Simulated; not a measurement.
Reactions of `[SH][Hf]([SH])([SH])[SH]`.

Computed with an electronic-structure code on PBE0-D4/def2-TZVP structures; ΔE is electronic, products minus reactants. CCSD(T)/CBS is the MP2 limit (def2-TZVPP, def2-QZVPP) plus CCSD(T) − MP2 in def2-TZVPP, frozen cores. This one scheme is used for every species. Functionals use def2-TZVPP. def2 core potentials past Kr. For Hf outer-core shells are correlated without core-valence functions, which leaves a few kJ/mol of doubt a bond. One conformer a species, not always the lowest.

```
                                                                                     reaction  CCSD(T)/CBS(def2) (eV)
                          `[SH][Hf]([SH])([SH])[SH]` + HCl → `[SH][Hf]([SH])([SH])[Cl]` + H₂S                   -0.71
`[SH][Hf]([SH])([SH])[SH]` + `C[NH][AlH][Cl]` → `[SH][Hf]([SH])([SH])[Cl]` + `C[NH][AlH][SH]`                   -0.13
             `[SH][Hf]([SH])([SH])[SH]` + `CS[Si]Cl` → `[SH][Hf]([SH])([SH])[Cl]` + `CS[Si]S`                   -0.46
                          `[SH][Hf]([SH])([SH])[SH]` + H₂O → `[OH][Hf]([SH])([SH])[SH]` + H₂S                       ?
                           `[SH][Hf]([SH])([SH])[SH]` + H–F → `[F][Hf]([SH])([SH])[SH]` + H₂S                   -0.83
```

Question: Fill in the missing values. (Best estimate.)

Answer: the program gave: `[SH][Hf]([SH])([SH])[SH]` + H₂O → `[OH][Hf]([SH])([SH])[SH]` + H₂S: -0.45 eV.

Largest T1 diagnostic: 0.017, for `[SH][Hf]([SH])([SH])[SH]`.

Wall times of runs on species here (2 to 10 atoms): PBE0-D4/def2-TZVPP single point (12 runs), 0.15 to 9 s each on 2 to 4 threads, plus one NVIDIA H100 GPU for one of the runs; PBE0-D4/def2-TZVP vibrational analysis (11 runs), 0.8 s to 5.3 min each on 2 to 4 threads, plus one NVIDIA H100 GPU for one of the runs. They ran on various AMD EPYC and Arm Neoverse processors (where recorded). Some hosts and some GPUs were shared, and the program was a development build.
